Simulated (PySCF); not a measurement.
2,2-difluorooxete (C3H2F2O), SMILES FC1(F)C=CO1. Geometry optimised at B3LYP-D3(BJ)/def2-SVP.

Computed equilibrium geometry at B3LYP-D3(BJ)/def2-SVP (PySCF confirms it by a frequency run) as bond lengths and angles, and its point group:
point group Cs.
Atoms: F1 C2 F3 C4 C5 O6 H7 H8. Bond lengths (Å): F1–C2 1.333, C2–F3 1.333, C2–C4 1.517, C2–O6 1.446, C4–C5 1.338, C4–H7 1.085, C5–O6 1.395, C5–H8 1.090. Bond angles (°): F1–C2–F3 107.7, F1–C2–C4 118.2, F1–C2–O6 110.9, F3–C2–C4 118.2, F3–C2–O6 110.9, C4–C2–O6 89.3, C2–C4–C5 85.3, C2–C4–H7 135.8, C5–C4–H7 138.9, C4–C5–O6 99.3, C4–C5–H8 140.2, O6–C5–H8 120.4, C2–O6–C5 86.0.
Charge 0, spin multiplicity 1.
